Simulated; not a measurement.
Species: SiH$_{2}$Br$_{2}$, charge 0, singlet. SiH2Br2 (dibromosilane, SMILES Br[SiH2]Br).
B3LYP-D3(BJ)/def2-TZVP minimum from the program:
```xyz
5

Si    -0.0004    -1.0069     0.0305
Br     1.8293     0.2532     0.0084
Br    -1.8291     0.2537    -0.0238
H     -0.0115    -1.7851     1.2783
H      0.0101    -1.8592    -1.1680
```

Property: atomisation energy (electronic, to ground-state atoms), in kcal/mol. Open shells are spin-unrestricted; no spin-orbit coupling. Correlated methods leave the cores frozen (noble-gas shells, and filled d and f shells in the p block). No relativity. CBS(X,Y): correlation extrapolated as X^-3, Hartree-Fock from the larger set. A bracket is a step between two methods taken in the basis named. Double hybrids freeze cores in their MP2 part. For partners of very few electrons the exact lower level stands in for a higher one. Spin-orbit terms, left out, reach several kcal/mol for Br and I, and more for heavier atoms.

CCSD(T)/CBS(def2-TZVPP,def2-QZVPP) + [CCSDT(Q) - CCSD(T)]/def2-SVP gives 328.3 kcal/mol.

Task: What does PBE/def2-TZVPD give here, and how do the other levels compare?

Result: PBE gives 322.6 kcal/mol, 5.7 kcal/mol below it. Differences of the others: r2SCAN/def2-TZVPD 0.5; PBE0/def2-TZVPD -6.4; wB97M-V/def2-TZVPD -3.5; B2PLYP/def2-TZVPD -10.5; CCSD(T)/CBS(def2-TZVPP,def2-QZVPP) -0.3 kcal/mol. Nearer than PBE: r2SCAN/def2-TZVPD, wB97M-V/def2-TZVPD, CCSD(T)/CBS(def2-TZVPP,def2-QZVPP).
